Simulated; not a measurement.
The numbers below are computed, except where a source is named.
All-electron atom: Ba2+ in [Xe].

Code: a radial shooting solver on a logarithmic mesh with Libxc functionals. Model: scalar-relativistic Kohn-Sham, r2SCAN, spin-polarised, spherical densities, finite nucleus; meta-GGA in the generalised Kohn-Sham scheme; Fermi nuclear charge, rms radius 4.8378 fm.

Energy parts (eV):
part                      energy
total                 -221384.16
kinetic                233703.79
electron-nucleus      -534965.63
Hartree                 85259.87
exchange-correlation    -5382.18

Orbitals (lengths in bohr, moments of r in powers of bohr; r(max) is where P^2 peaks):
| orbital | occ. | eigenvalue (eV) | r(max) | <r> |
|---|---|---|---|---|
| 1s | 2 | -37332.84 | 0.01642 | 0.02558 |
| 2s | 2 | -5929.805 | 0.09283 | 0.1097 |
| 2p | 6 | -5315.458 | 0.07464 | 0.09620 |
| 3s | 2 | -1268.658 | 0.2659 | 0.2914 |
| 3p | 6 | -1070.513 | 0.2603 | 0.2895 |
| 3d | 10 | -783.0611 | 0.2154 | 0.2666 |
| 4s | 2 | -261.6556 | 0.6252 | 0.6744 |
| 4p | 6 | -197.3706 | 0.6535 | 0.7157 |
| 4d | 10 | -103.7142 | 0.6950 | 0.8005 |
| 5s | 2 | -46.8597 | 1.476 | 1.643 |
| 5p | 6 | -31.3865 | 1.668 | 1.892 |
| 5d | 0 | -12.1012 | 2.250 | 2.714 |
| 4f | 0 | -9.5248 | 0.8182 | 1.449 |

The highest occupied level is 5p at -31.386 eV. For comparison, the ionisation energy in NIST's Atomic Spectra Database is 35.844 eV (measured). In exact Kohn-Sham theory the highest level is minus the ionisation energy, but local and semilocal functionals leave it too shallow, through self-interaction and a potential that decays too fast; potentials with the right tail come closer. Summed over all electrons, <r^2> = 43.98 bohr^2, which gives a Langevin (diamagnetic) susceptibility term of -34.8 x 10^-6 cm^3/mol. The density falls to 0.001 e/bohr^3 at r = 3.73 bohr.

Cost: the calculation behind this took 0.27 s of wall time on one thread (processor not recorded).
